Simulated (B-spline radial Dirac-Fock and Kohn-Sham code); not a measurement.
Kohn-Sham estimates against Dirac-Fock for the levels of Ra⁴⁺

System: Ra⁴⁺ in the configuration [Xe] 4f14 5d10 6s2 6p4.

The density-functional columns are spherical, spin-unpolarised Dirac-Kohn-Sham results without Breit or QED terms: −ε is minus the orbital energy of the initial state and ΔSCF the difference of two total energies. The reference in the last column comes from ΔSCF Dirac-Fock with Breit, self-energy and vacuum polarisation, finite nucleus, configuration average. All numbers are from a B-spline atomic structure program, in eV; a selection of levels is shown. The Kohn-Sham columns are given as differences from the reference. For the 1s level of heavy atoms much of the gap between ΔSCF and the reference is the Breit and QED part, -629.9 eV here; for other levels the error of the functional can be larger.

```csv
level,PBE −ε − DF,PBE ΔSCF − DF,LDA −ε − DF,LDA ΔSCF − DF,Dirac-Fock
K,-18.6,+702.8,-96.4,+622.2,103956.9
L1,-171.8,-33.6,-184.1,-45.5,19286.3
L2,-111.9,+68.2,-118.0,+62.3,18531.6
L3,-147.5,-3.6,-150.3,-6.3,15492.1
M1,-107.9,-64.5,-111.2,-67.7,4876.9
M2,-87.0,-40.2,-88.4,-41.4,4537.5
M3,-88.6,-47.6,-89.1,-47.9,3839.1
M4,-65.3,-16.0,-65.0,-15.7,3297.9
M5,-67.8,-20.5,-67.5,-20.2,3155.2
N1,-64.5,-43.6,-66.1,-45.2,1262.7
N2,-55.4,-34.5,-56.2,-35.2,1111.5
N3,-54.3,-34.9,-55.1,-35.7,932.2
N4,-40.9,-21.4,-41.0,-21.5,688.7
N5,-40.7,-21.7,-40.8,-21.8,655.4
N6,-20.7,-1.3,-20.2,-0.9,334.3
N7,-21.0,-1.8,-20.5,-1.4,326.3
O1,-25.5,-13.8,-25.3,-13.6,304.1
O2,-20.2,-8.8,-19.8,-8.4,245.7
O4,-9.4,+0.2,-9.2,+0.4,118.7
O5,-9.4,0.0,-9.3,+0.1,113.1
P1,-6.6,-0.1,-6.3,+0.3,76.44
"P2,3",-4.6,+1.0,-4.3,+1.4,54.98
```

Values without a named source are computed, but for edge energies of neutral atoms, which are taken from tables.

One of the runs behind this needed 16 s of wall time on one thread of Intel Xeon Platinum 8559C (Emerald Rapids). The host was shared with other jobs.
